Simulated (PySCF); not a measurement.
Isomers of C7H8O2.

All values: PBE0/def2-SVPD (PySCF) at GFN2-xTB geometries, gas phase, one conformer each. Core orbitals are frozen in the response; Δα² is half the sum of the squared differences of the principal polarisabilities.

Question: Rank by HOMO–LUMO gap, highest first.
A. `[CH:1]#[C:2]/[CH:3]=[CH:4]/[CH2:5][CH2:6][O:7][CH:8]=[O:9]` with C3–C4–C5–C6 -121°, C4–C5–C6–O7 -65°, C5–C6–O7–C8 -84°, C6–O7–C8–O9 -1°
B. `[CH:1]#[C:2][C:3](=[O:4])[O:5][CH:6]1[CH2:7][CH2:8][CH2:9]1` with C2–C3–O5–C6 180°, C3–O5–C6–C7 126°, O5–C6–C7–C8 129°, C6–C7–C8–C9 -12°, C7–C8–C9–C6 12°, O5–C6–C9–C8 -129°
C. `[CH2:1]=[CH:2][C:3](=[CH2:4])/[CH:5]=[CH:6]/[C:7](=[O:8])[OH:9]` with C1–C2–C3–C4 -149°, C2–C3–C5–C6 27°, C5–C6–C7–O8 -177°, C6–C7–O9–H 180°
D. `[CH:1]#[C:2][C@H:3]1[CH2:4][CH2:5][C:6](=[O:7])[O:8][CH2:9]1` with C2–C3–C4–C5 -178°, C3–C4–C5–C6 -45°, C4–C5–C6–O7 -165°, C5–C6–O8–C9 -9°
E. `[CH3:1][O:2][C@@H:3]1[CH2:4][C@@H:5]1[C:6]#[C:7][CH:8]=[O:9]` with C1–O2–C3–C4 154°

Answer: D (7.74 eV), B (6.95 eV), A (6.11 eV), E (5.66 eV), C (4.98 eV).

Question: Rank by mean static polarisability, lowest first.
A. `[OH:1][CH2:2][c:3]1[cH:4][cH:5][c:6]([OH:7])[cH:8][cH:9]1` with H–O1–C2–C3 178°, O1–C2–C3–C4 27°, C5–C6–O7–H 0° (4-hydroxybenzyl alcohol)
B. `[O:1]=[C:2]([OH:3])[C@@:4]12[CH2:5][CH:6]=[CH:7][C@@H:8]1[CH2:9]2` with O1–C2–O3–H 0°, O1–C2–C4–C5 0°
C. `[CH:1]#[C:2]/[CH:3]=[CH:4]/[CH2:5][CH2:6][O:7][CH:8]=[O:9]` with C3–C4–C5–C6 -121°, C4–C5–C6–O7 -65°, C5–C6–O7–C8 -84°, C6–O7–C8–O9 -1°
D. `[CH2:1]=[CH:2][C:3](=[CH2:4])/[CH:5]=[CH:6]/[C:7](=[O:8])[OH:9]` with C1–C2–C3–C4 -149°, C2–C3–C5–C6 27°, C5–C6–C7–O8 -177°, C6–C7–O9–H 180°
E. `[CH:1]#[C:2][C:3](=[O:4])[O:5][CH:6]1[CH2:7][CH2:8][CH2:9]1` with C2–C3–O5–C6 180°, C3–O5–C6–C7 126°, O5–C6–C7–C8 129°, C6–C7–C8–C9 -12°, C7–C8–C9–C6 12°, O5–C6–C9–C8 -129°
F. `[CH:1]#[C:2][C@H:3]1[CH2:4][CH2:5][C:6](=[O:7])[O:8][CH2:9]1` with C2–C3–C4–C5 -178°, C3–C4–C5–C6 -45°, C4–C5–C6–O7 -165°, C5–C6–O8–C9 -9°

Answer: B (12.10 Å³), F (12.49 Å³), E (12.84 Å³), A (13.32 Å³), C (13.96 Å³), D (14.75 Å³).

All values together:

```tsv
SMILES	μ (D)	HOMO (eV)	LUMO (eV)	α (Å³)	Δα (Å³)
C#C/C=C/CCOC=O	1.35	-7.06	-0.95	13.96	10.17
C#C[C@H]1CCC(=O)OC1	4.40	-7.88	-0.13	12.49	7.14
C#CC(=O)OC1CCC1	2.28	-8.31	-1.36	12.84	6.53
O=C(O)[C@@]12CC=C[C@@H]1C2	2.02	-7.01	-0.14	12.10	3.67
C=CC(=C)/C=C/C(=O)O	2.83	-7.00	-2.02	14.75	9.87
OCc1ccc(O)cc1	1.36	-6.36	-0.24	13.32	8.18
CO[C@@H]1C[C@@H]1C#CC=O	4.57	-7.45	-1.79	13.95	8.93
```

Conformers: `[CH:1]#[C:2]/[CH:3]=[CH:4]/[CH2:5][CH2:6][O:7][CH:8]=[O:9]` with C3–C4–C5–C6 -121°, C4–C5–C6–O7 -65°, C5–C6–O7–C8 -84°, C6–O7–C8–O9 -1°; `[CH:1]#[C:2][C@H:3]1[CH2:4][CH2:5][C:6](=[O:7])[O:8][CH2:9]1` with C2–C3–C4–C5 -178°, C3–C4–C5–C6 -45°, C4–C5–C6–O7 -165°, C5–C6–O8–C9 -9°; `[CH:1]#[C:2][C:3](=[O:4])[O:5][CH:6]1[CH2:7][CH2:8][CH2:9]1` with C2–C3–O5–C6 180°, C3–O5–C6–C7 126°, O5–C6–C7–C8 129°, C6–C7–C8–C9 -12°, C7–C8–C9–C6 12°, O5–C6–C9–C8 -129°; `[O:1]=[C:2]([OH:3])[C@@:4]12[CH2:5][CH:6]=[CH:7][C@@H:8]1[CH2:9]2` with O1–C2–O3–H 0°, O1–C2–C4–C5 0°; `[CH2:1]=[CH:2][C:3](=[CH2:4])/[CH:5]=[CH:6]/[C:7](=[O:8])[OH:9]` with C1–C2–C3–C4 -149°, C2–C3–C5–C6 27°, C5–C6–C7–O8 -177°, C6–C7–O9–H 180°; `[OH:1][CH2:2][c:3]1[cH:4][cH:5][c:6]([OH:7])[cH:8][cH:9]1` with H–O1–C2–C3 178°, O1–C2–C3–C4 27°, C5–C6–O7–H 0°; `[CH3:1][O:2][C@@H:3]1[CH2:4][C@@H:5]1[C:6]#[C:7][CH:8]=[O:9]` with C1–O2–C3–C4 154°.

Cost: 7 timed runs behind this (TDDFT PBE0/def2-SVPD; inputs of 17 atoms) took 44 s to 2.6 min of wall time each (median 59 s), on one thread of various Arm Neoverse and Intel Xeon processors (where recorded). Some hosts were shared, so the times are rough.
